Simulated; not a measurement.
Geometry (Å), basis def2-TZVP:
```xyz
3

Ca     0.09148    -1.50498    -0.18839
Cl     0.89076     0.93953    -0.75207
Cl    -0.99054     0.56352     1.03028
```

Output of a run of the program:

```
WARN dft: RAYON_NUM_THREADS=1 ignored (pool sized by the plan → 1); use --threads N
Functional definition: B3LYP
integrals: 0.06 GiB planned
887 factors; integrals over basis functions are off by at most 2.2e-4 eV
mean field: 0.69 GiB planned
mean field evaluation 1: about -43485.7841 eV, gradient 1.1e1 eV
mean field evaluation 2: about -43485.8770 eV, gradient 1.2e1 eV
mean field evaluation 4: about -43486.5350 eV, gradient 4.8e-1 eV
mean field evaluation 8: about -43486.5523 eV, gradient 3.1e-2 eV
mean field evaluation 16: about -43486.5523 eV, gradient 6.2e-5 eV
mean field -43486.55233301 eV, -1598.1013219944 hartree, gradient 6.2e-5 eV, S^2 2.004134; 2 other end points of the search recorded, 0 dependent functions left out
the calculation of the forces begins
reference -43486.55255015 eV, -1598.1013299740 hartree; 28, 26 occupied and 82, 84 virtual orbitals, 887 factors
relax step   1: F+E_penalty+E_count = -43486.72585655 eV  Δ(F+E_penalty+E_count) = +0.000e0 eV  max|allowed force component| = 1.778e-1 eV/Å  Δτ_max = 0.0000 Å  (41 SCF iters, accepted)
these checks for a lower state are left out or cut short: starts, cluster_reference, orbital_swaps, neighbouring_geometries, increment
integrals: 0.06 GiB planned
887 factors; integrals over basis functions are off by at most 1.9e-4 eV
mean field: 0.69 GiB planned
mean field -43486.56025416 eV, -1598.1016130911 hartree, gradient 1.6e-5 eV, S^2 2.004264; 0 other end points of the search recorded, 0 dependent functions left out
the calculation of the forces begins
reference -43486.56047220 eV, -1598.1016211041 hartree; 28, 26 occupied and 82, 84 virtual orbitals, 887 factors
relax step   2: F+E_penalty+E_count = -43486.73300987 eV  Δ(F+E_penalty+E_count) = -7.153e-3 eV  max|allowed force component| = 1.526e-2 eV/Å  Δτ_max = 0.0284 Å  (38 SCF iters, accepted)
these checks for a lower state are left out or cut short: starts, cluster_reference, orbital_swaps, neighbouring_geometries, increment
integrals: 0.06 GiB planned
887 factors; integrals over basis functions are off by at most 1.9e-4 eV
mean field: 0.69 GiB planned
mean field evaluation 32: about -43486.5463 eV, gradient 1.1e-1 eV
mean field -43486.56038080 eV, -1598.1016177451 hartree, gradient 1.2e-5 eV, S^2 2.004278; 0 other end points of the search recorded, 0 dependent functions left out
the calculation of the forces begins
reference -43486.56059886 eV, -1598.1016257587 hartree; 28, 26 occupied and 82, 84 virtual orbitals, 887 factors
relax step   3: F+E_penalty+E_count = -43486.73308416 eV  Δ(F+E_penalty+E_count) = -7.428e-5 eV  max|allowed force component| = 1.654e-3 eV/Å  Δτ_max = 0.0031 Å  (31 SCF iters, accepted)
integrals: 0.06 GiB planned
887 factors; integrals over basis functions are off by at most 1.9e-4 eV
mean field: 0.69 GiB planned
mean field -43486.56038080 eV, -1598.1016177451 hartree, gradient 1.2e-5 eV, S^2 2.004278; 3 other end points of the search recorded, 0 dependent functions left out
the calculation of the forces begins
reference -43486.56059886 eV, -1598.1016257587 hartree; 28, 26 occupied and 82, 84 virtual orbitals, 887 factors
Total energy: -43486.73330222 eV, -1598.1079724900 hartree
Atom 0 at     0.091217    -1.502529    -0.187925 Å, force     0.000094    -0.001654    -0.000230 eV/Å
Atom 1 at     0.913267     0.942907    -0.773483 Å, force     0.000969     0.001042    -0.000846 eV/Å
Atom 2 at    -1.012777     0.557690     1.051239 Å, force    -0.001063     0.000612     0.001077 eV/Å
Dipole moment:     0.036687    -0.586274    -0.085047 e Å
```

### Question
Write an input that produces this run.

### Answer
The run is CaCl2 in a triplet state (28 and 26 occupied orbitals, S^2 near 2), an excited state: the molecule's ground state is a closed-shell singlet. Several inputs could match; the one computed here:
Input:
```yaml
crystal:
  periodic: [false, false, false]
  atoms:
    - {symbol: Ca, position_ang: [0.09147871, -1.50498413, -0.18838521]}
    - {symbol: Cl, position_ang: [0.89076412, 0.93953399, -0.75206841]}
    - {symbol: Cl, position_ang: [-0.99053533, 0.56351884, 1.03028492]}
basis:
  gaussian:
    orbitals: def2-TZVP
hamiltonian:
  xc: b3lyp
  dispersion: d3bj
magnetization: {spin_polarized: true, initial_magnetization: 2}
relax: {f_tol: 0.002, max_steps: 150}
```
